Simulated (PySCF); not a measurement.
Ligand exchange on a metal centre used in film growth or etching (W Cl-NH2). Gas-phase values, no solvent. One relaxed conformer stands for each flexible species; it need not be the lowest.

The LUMO from two functionals at the same geometries (r2SCAN-D4/def2-SVP), both in PySCF: PBE-D3(BJ)/def2-TZVP and TPSSh-D3(BJ)/def2-TZVP. 

```tsv
species	PBE-D3(BJ)/def2-TZVP (eV)	TPSSh-D3(BJ)/def2-TZVP (eV)
0 of 6 Cl replaced by NH2 ([W(Cl)6])	-5.71	-5.59
2 of 6 Cl replaced by NH2	-4.95	-4.75
3 of 6 Cl replaced by NH2 ([W(Cl)3(NH2)3])	-3.94	-3.70
4 of 6 Cl replaced by NH2	-3.26	-2.98
```

Over these rows, drawn at random from the members with no instability flagged (it was tested for open shells, ions and some series alone), PBE minus TPSSh-D3(BJ): mean -0.21 eV, from -0.28 eV to -0.12 eV.
